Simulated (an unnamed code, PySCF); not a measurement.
Reaction (SMILES): C=CCC(C)(C)C → [CH2]C(C)(C)CC=C + H atom (the C-H bond at the site shown breaks; other sites are not compared here)
Geometries: B3LYP-D3(BJ)/def2-TZVP minima from the unnamed code, one conformer each, not searched for the lowest. Frequencies are from the unnamed code or PySCF.
Geometry of the first species:
```xyz
21

C     -1.3175    -0.3277     1.2637
C     -0.7115    -0.3392    -0.1447
C     -1.0386     0.9767    -0.8577
C     -1.3057    -1.5088    -0.9377
C      0.8248    -0.5393    -0.0775
C      1.5771     0.4965     0.6977
C      2.4564     1.3444     0.1790
H     -1.0608    -1.2385     1.8104
H     -0.9685     0.5265     1.8455
H     -2.4066    -0.2663     1.2102
H     -2.1194     1.1160    -0.9309
H     -0.6208     1.8311    -0.3241
H     -0.6296     0.9841    -1.8709
H     -2.3895    -1.4069    -1.0274
H     -1.0975    -2.4626    -0.4472
H     -0.8883    -1.5513    -1.9463
H      1.0127    -1.5227     0.3688
H      1.2140    -0.5766    -1.0990
H      1.3784     0.5416     1.7646
H      2.9746     2.0727     0.7897
H      2.6918     1.3376    -0.8797
```

Property: bond dissociation energy (0 K, with B3LYP-D3(BJ) harmonic zero-point energies), in kJ/mol. Valence correlation only, unless marked. Open shells are spin-unrestricted. No spin-orbit coupling. No relativistic terms. CBS marks a two-point X^-3 extrapolation of the correlation energy; Hartree-Fock from the larger set. [CCSD(T)-MP2]/basis is that difference in the basis named.

| level | program | bond dissociation energy (kJ/mol) |
|---|---|---|
| HF/6-31G* | unnamed code | 312.2 |

Question: Estimate the value at RI-MP2/CBS(cc-pVTZ,cc-pVQZ)+[CCSD(T)-MP2]/cc-pVTZ as computed with the unnamed code.

Answer: 422.2 kJ/mol
